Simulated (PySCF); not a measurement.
C2H11NSi2.
Bonds: C1–Si2, Si2–C3, Si2–Si4, Si4–N5. Hydrogens: H6, H7, H8 on C1; H9 on Si2; H10, H11, H12 on C3; H13, H14 on Si4; H15, H16 on N5.

All values: PBE0/pcSseg-1 and CAM-B3LYP/def2-SVPD (PySCF, non-relativistic), on one gas-phase PBE0-D3(BJ)/def2-SVP geometry that isn't relaxed in the solvent. The solvent is an IEF-PCM continuum (Bondi radii, 1.10 Å for H, scaled by 1.2). Specific hydrogen bonds and non-electrostatic terms are outside this model.

Gas phase at PBE0/pcSseg-1: HOMO -7.07 eV, LUMO 0.21 eV, dipole 1.48 D.

Task: What does the continuum do to the energy, the frontier levels and the dipole at PBE0/pcSseg-1 in benzene and chloroform?

Result: 
| solvent | ε | E(solvent) − E(gas) (kJ/mol) | polarisation term (kJ/mol) | distortion of the solute (kJ/mol) | HOMO (eV) | LUMO (eV) | dipole (D) |
| --- | --- | --- | --- | --- | --- | --- | --- |
| benzene | 2.271 | -6.99 | -7.28 | 0.29 | -7.03 | 0.29 | 1.68 |
| chloroform | 4.711 | -11.28 | -12.06 | 0.78 | -7.03 | 0.33 | 1.81 |

The first energy column is the sum of the next two and covers electrostatics alone. From benzene to chloroform the lowering changes by a factor 1.61, Onsager's factor (ε − 1)/(2ε + 1) by 1.55 and ε itself by 2.1.

Task: Which radius a makes the point-dipole formula ΔE = −[(ε − 1)/(2ε + 1)]·μ²/a³ give the value in chloroform, with the gas-phase dipole?

Result: μ = 0.582 au and |ΔE| = 0.00429 Eh give a = 1.61 Å; the farthest nucleus lies 3.34 Å from the centroid of the nuclei, so such a sphere wouldn't even hold the nuclei. The formula assumes a rigid point dipole at the centre of a sphere.

Task: Which IAO charges (PBE0/pcSseg-1) respond most in benzene (means over atoms taken as equivalent)?

Result: 
| atoms | environment | gas (e) | solvent (e) | change |
| --- | --- | --- | --- | --- |
| N5 | silicon-bound nitrogen | -0.829 | -0.837 | -0.008 |
| H15/H16 | N–H hydrogen | +0.256 | +0.262 | +0.006 |
| H9 | Si–H hydrogen | -0.123 | -0.127 | -0.004 |
| H13/H14 | Si–H hydrogen | -0.137 | -0.141 | -0.004 |
| C1/C3 | Si-methyl carbon | -0.700 | -0.702 | -0.002 |
| Si2 | SiH silicon | +0.634 | +0.637 | +0.003 |

Gas phase at CAM-B3LYP/def2-SVPD: HOMO -8.45 eV, LUMO 0.76 eV, dipole 1.35 D.

Task: What does the continuum do to the energy, the frontier levels and the dipole at CAM-B3LYP/def2-SVPD in benzene?

Result: 
| solvent | ε | E(solvent) − E(gas) (kJ/mol) | polarisation term (kJ/mol) | distortion of the solute (kJ/mol) | HOMO (eV) | LUMO (eV) | dipole (D) |
| --- | --- | --- | --- | --- | --- | --- | --- |
| benzene | 2.271 | -6.56 | -6.90 | 0.34 | -8.40 | 0.87 | 1.56 |

Task: How does the static polarisability (CAM-B3LYP/def2-SVPD, frozen core, with the continuum's full static response) change?

Result: 
```json
{"medium": "gas", "isotropic (au)": "90.7", "principal values (au)": "84.1, 88.5, 99.4", "⟨r²⟩ of the electrons (bohr²)": "906.1"}
{"medium": "benzene", "isotropic (au)": "104.0", "principal values (au)": "97.2, 101.8, 113.1", "⟨r²⟩ of the electrons (bohr²)": "906.0"}
```

The isotropic value in benzene is 1.15 times the gas-phase one; no cavity-field correction is applied. ⟨r²⟩ is taken about the centre of nuclear charge.

Shape of the structure used: `[CH3:1][SiH:2]([CH3:3])[SiH2:4][NH2:5]`: C1–Si2–Si4–N5 60°, H–N5–Si4–Si2 -169°, H–N5–Si4–Si2 55°.

Wall times with 16 atoms in the input: PBE0/pcSseg-1 NMR shielding (3 runs), 13 to 19 s each; TDDFT CAM-B3LYP/def2-SVPD (2 runs), 27 s to 1.8 min each. They ran on one thread of Arm Neoverse V2. Each time covers all that its run computed. The hosts were shared with other jobs, which can slow a run.
